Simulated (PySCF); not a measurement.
Molecule: SMILES BCCOC, C₃H₉BO.

Geometry:
```
atom   x (Å)   y (Å)   z (Å)
  B1   2.527  -0.237  -0.015
  C2   1.186   0.485   0.300
  C3  -0.099  -0.193  -0.114
  O4  -1.188   0.598   0.263
  C5  -2.419   0.042  -0.074
  H6   2.568  -1.315  -0.569
  H7   3.572   0.285   0.302
  H8   1.238   1.502  -0.137
  H9   1.171   0.690   1.390
 H10  -0.169  -1.199   0.353
 H11  -0.105  -0.363  -1.212
 H12  -3.208   0.730   0.261
 H13  -2.524  -0.106  -1.168
 H14  -2.581  -0.940   0.414
```

Spin–spin couplings on one PBE0-D3(BJ)/def2-SVP geometry, PySCF 2.14, gas phase, non-relativistic, equivalent pairs averaged (spin–dipole term only in couplings to heteroatoms); isotopes 13C, 1H, 11B, 17O; functional B3LYP.

Question: How do the couplings (Hz) change with the basis set? Times are CPU seconds on 1 thread of an Arm Neoverse V2, shared host. Far from the basis limit: 6-31G*, pcJ-0, def2-TZVP, cc-pVTZ.

Answer: 
| basis set | functions | 1J(C3,H10) | 1J(C5,H12) | 1J(B1,H6) | 1J(C2,H8) | 1J(B1,C2) | 1J(C2,C3) | 1J(C3,O4) | core-s |
| --- | --- | --- | --- | --- | --- | --- | --- | --- | --- |
| 6-31G* | 88 | 150.9 | 148.7 | 143.4 | 133.3 | 59.5 | 55.5 | 12.8 | 5.4 |
| pcJ-0 | 92 | 121.3 | 121.1 | 120.4 | 103.8 | 38.3 | 32.5 | 29.4 | 6 |
| def2-TZVP | 209 | 134.9 | 136.9 | 129.1 | 112.5 | 51.5 | 40.2 | 26.6 | 21 |
| cc-pVTZ | 276 | 126.5 | 128.7 | 132.6 | 104.6 | 46.9 | 31.2 | 24.8 | 29 |

The Fermi-contact term samples the wavefunction at the nucleus, which is why sets with added tight s functions (names with J) are made for couplings.
